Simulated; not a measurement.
Pm+, 60 electrons, occupied as [Xe] 4f5 6s0.5 5f0.5 (fractional occupations, a model configuration).

All-electron calculation, Dirac Kohn-Sham, LDA (Slater exchange, Perdew-Wang correlation), spin-unpolarised, spherical densities, finite nucleus; open shells are shared between the two j in proportion to 2j + 1; Fermi nuclear charge, rms radius 4.962 fm. Program: a radial shooting solver on a logarithmic mesh with Libxc functionals.

Energy parts (hartree):
part                       energy
total                 -10019.1150
kinetic                10829.9113
electron-nucleus      -24502.5349
Hartree                 3875.8468
exchange-correlation    -222.3381

Orbitals (lengths in bohr, moments of r in powers of bohr; r(max) is where P^2 peaks; r(90%) holds 90 % of the orbital's charge):
| orbital | occ. | eigenvalue (hartree) | r(max) | r(90%) |
|---|---|---|---|---|
| 1s1/2 | 2 | -1651.453 | 0.01480 | 0.0419 |
| 2s1/2 | 2 | -268.6761 | 0.08403 | 0.153 |
| 2p1/2 | 2 | -254.5726 | 0.06371 | 0.136 |
| 2p3/2 | 4 | -234.0099 | 0.06926 | 0.144 |
| 3s1/2 | 2 | -58.79664 | 0.2391 | 0.383 |
| 3p1/2 | 2 | -52.73218 | 0.2259 | 0.376 |
| 3p3/2 | 4 | -48.59940 | 0.2378 | 0.393 |
| 3d3/2 | 4 | -38.01274 | 0.1897 | 0.366 |
| 3d5/2 | 6 | -37.11608 | 0.1931 | 0.371 |
| 4s1/2 | 2 | -11.90634 | 0.5524 | 0.853 |
| 4p1/2 | 2 | -9.59909 | 0.5588 | 0.886 |
| 4p3/2 | 4 | -8.69154 | 0.5844 | 0.928 |
| 4d3/2 | 4 | -4.88873 | 0.5979 | 1.03 |
| 4d5/2 | 6 | -4.72751 | 0.6063 | 1.04 |
| 4f5/2 | 2.14286 | -0.38862 | 0.6339 | 1.82 |
| 4f7/2 | 2.85714 | -0.37116 | 0.6392 | 1.86 |
| 5s1/2 | 2 | -1.83708 | 1.288 | 2.08 |
| 5p1/2 | 2 | -1.21684 | 1.411 | 2.38 |
| 5p3/2 | 4 | -1.09404 | 1.487 | 2.52 |
| 5d3/2 | 0 | -0.33824 | 2.091 | 4.20 |
| 5d5/2 | 0 | -0.32936 | 2.134 | 4.29 |
| 5f5/2 | 0.214286 | -0.07638 | 8.891 | 14.2 |
| 5f7/2 | 0.285714 | -0.07631 | 8.904 | 14.2 |
| 6s1/2 | 0.5 | -0.35718 | 3.371 | 5.52 |
| 6p1/2 | 0 | -0.24349 | 4.110 | 6.88 |
| 6p3/2 | 0 | -0.23029 | 4.329 | 7.22 |
| 6f5/2 | 0 | -0.03832 | 17.51 | 24.4 |
| 6f7/2 | 0 | -0.03826 | 17.54 | 24.5 |
| 7s1/2 | 0 | -0.13752 | 8.121 | 11.9 |

The highest occupied level is 5f7/2 at -2.076 eV. The configuration is held as typed, so some empty levels lie below it. Summed over all electrons, <r^2> = 103.4 bohr^2, which gives a Langevin (diamagnetic) susceptibility term of -81.9 x 10^-6 cm^3/mol. The density falls to 0.001 e/bohr^3 at r = 4.11 bohr.

Run time: the run behind this took 0.27 s on one thread (processor not recorded).
